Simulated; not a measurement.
Species: the astatine ion At4+. Configuration: [Hg] 6p1. Method: scalar-relativistic Kohn-Sham, MS2 meta-GGA, spin-polarised, spherical densities, finite nucleus; open shells are filled with parallel spins first (spin-orbit coupling, left out, can overturn this in heavy ions); meta-GGA in the generalised Kohn-Sham scheme; Fermi nuclear charge, rms radius 5.5391 fm; computed with a radial shooting solver on a logarithmic mesh with Libxc functionals.

X-ray form factor f0, the Fourier transform of the density (f0(0) = 81):

sin(theta)/lambda (1/angstrom)  f0 (electrons)
0.05                                    80.274
0.1                                     78.228
0.15                                    75.203
0.2                                     71.607
0.25                                    67.795
0.3                                     64.013
0.4                                     57.009
0.5                                     50.981
0.6                                     45.895
0.8                                     37.927
1                                       31.832
1.25                                    25.775
1.5                                     21.192
2                                       15.834

Time and hardware: the run behind this took 0.34 s on one thread (processor not recorded).
